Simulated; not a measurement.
Compare A (`C[C]1(F)[NH][AlH]1`) with its isomer B (`FC[N]1[CH2][AlH]1`).

Isolated molecules relaxed with PBE0-D4/def2-TZVP; ΔE leaves out vibrations. CBS: MP2 limit from def2 TZ/QZ plus the TZ coupled-cluster correction, frozen cores. Functionals use def2-TZVPP. B3LYP here is the variant with VWN-RPA as its local correlation; programs differ in this. Each species was taken in one conformer, which may not be the lowest.

A:

Z-matrix (Å, degrees):
```
C
C 1 1.499
H 1 1.091 2 110.9
H 1 1.098 2 109.9 3 119.2
H 1 1.091 2 110.8 3 -120.8
F 2 1.411 1 106.4 3 -58.4
N 2 1.446 1 117.9 3 175.7
Al 2 1.932 1 133.7 3 102.0
H 7 1.011 2 120.6 1 53.9
H 8 1.572 2 170.2 1 -86.0
```

B:

Z-matrix (Å, degrees):
```
C
N 1 1.389
F 1 1.404 2 112.0
H 1 1.098 2 112.0 3 118.0
H 1 1.094 2 110.4 3 -118.4
Al 2 1.734 1 164.7 3 82.3
C 2 1.511 1 122.1 3 -72.4
H 6 1.570 2 145.2 1 24.7
H 7 1.093 2 114.4 1 -70.8
H 7 1.091 2 114.3 1 59.1
```

(1) Which isomer does CCSD(T)/CBS put lower? Give the gap. (Estimate.)

(2) Give E(B) − E(A) in kcal/mol with PBE0-D4, ωB97M-V, B3LYP, HF/def2-TZVPP, B3LYP-D4, r2SCAN-D4, PBE-D4. (An estimate is asked.)

Largest T1 diagnostic: 0.014.

Results:

(1) Computed: A, by 9.7 kcal/mol.

(2) The calculation gave: PBE0-D4 9.3, ωB97M-V 9.5, B3LYP 8.6, HF/def2-TZVPP 5.9, B3LYP-D4 8.7, r2SCAN-D4 10.3, PBE-D4 10.2. None reverses the order clearly.

In def2-TZVPP, CCSD(T) changes the Hartree–Fock value by +2.8 kcal/mol (the triples alone add +0.5 kcal/mol) and MP2 changes it by +2.8 kcal/mol. From PBE to PBE0 (25 % exact exchange), in def2-TZVPP and without D4, E(B) − E(A) moves by −0.8 kcal/mol.

Wall-clock times of runs on species here (10 atoms): PBE-D4/def2-TZVPP single point (2 runs), 1.9 s each; PBE0-D4/def2-TZVPP single point (2 runs), 2.1 to 2.2 s each; B3LYP-D4/def2-TZVPP single point (2 runs), 3.1 to 3.4 s each; wB97M-V/def2-TZVPP single point (2 runs), 8 to 8.5 s each; PBE0-D4/def2-TZVP relaxation (2 runs), 17 to 25 s each; CCSD(T)/def2-TZVPP single point (2 runs), 84 to 93 s each. They ran on 4 threads of Arm Neoverse V2. The hosts were shared, and the program was a development build.
